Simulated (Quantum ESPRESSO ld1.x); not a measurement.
Species: Mn+. Configuration: [Ar] 3d5 4s0.5 4p0.5 (fractional occupations, a model configuration).

All-electron calculation, non-relativistic Kohn-Sham, BLYP, spin-unpolarised, spherical densities, point nucleus. Program: ld1.x of Quantum ESPRESSO 7.5.

Energy parts (eV):
part                    energy
total                 -31305.9
kinetic                31282.2
electron-nucleus      -74171.9
Hartree                12989.1
exchange-correlation   -1405.3

Orbitals (lengths in bohr, moments of r in powers of bohr; r(90%) holds 90 % of the orbital's charge):
orbital  occ.  eigenvalue (eV)  r(90%)   <1/r>      <r>
1s          2         -6385.07   0.110   24.52  0.06156
2s          2         -741.585   0.438   5.220   0.2825
2p          6         -637.145   0.407   5.171   0.2482
3s          2         -92.8194    1.29   1.639   0.8604
3p          6         -63.0117    1.40   1.515   0.9077
3d          5         -15.7075    2.05   1.149    1.177
4s        0.5         -12.2120    4.19  0.4630    2.809
4p        0.5          -7.5739    5.30  0.3658    3.513

The highest occupied level is 4p at -7.574 eV. Summed over all electrons, <r^2> = 28.93 bohr^2, which gives a Langevin (diamagnetic) susceptibility term of -22.9 x 10^-6 cm^3/mol. Virial ratio -V/T = 2.00075.

Timing: the calculation behind this took 1.2 s (wall time) on one thread (processor not recorded).
